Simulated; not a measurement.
All-electron atom: Ne I in [He] 2s1.75 2p6 3p0.25 (fractional occupations, a model configuration). All-electron calculation, Dirac Kohn-Sham, PBEsol, spin-unpolarised, spherical densities, point nucleus; open shells are shared between the two j in proportion to 2j + 1. Program: a radial shooting solver on a logarithmic mesh with Libxc functionals.

Normalised radial functions P(r) = r R(r) (large component), r in bohr:

r	2s1/2
0.01019	0.1346
0.0136	0.1732
0.01799	0.2188
0.02399	0.2739
0.03174	0.3336
0.04234	0.3965
0.05602	0.4500
0.07472	0.4818
0.09966	0.4676
0.1319	0.3839
0.1759	0.2027
0.2327	-0.0718
0.3104	-0.4269
0.4139	-0.7820
0.5477	-1.0251
0.7305	-1.0814
0.9665	-0.9349
1.289	-0.6538
1.719	-0.3610
2.275	-0.1545
3.034	-0.0458
4.015	-0.0091
5.355	-0.0010
7.085	-0.0001
9.449	0.0000
12.6	0.0000
16.68	0.0000
22.24	0.0000
29.43	0.0000
39.25	0.0000

2s1/2: eigenvalue -40.095 eV, 1 radial node at r = 0.218 bohr, <r> = 0.891 bohr, 90 % of the charge inside 1.43 bohr.

The calculation behind this took 0.12 s of wall time on one thread (processor not recorded).
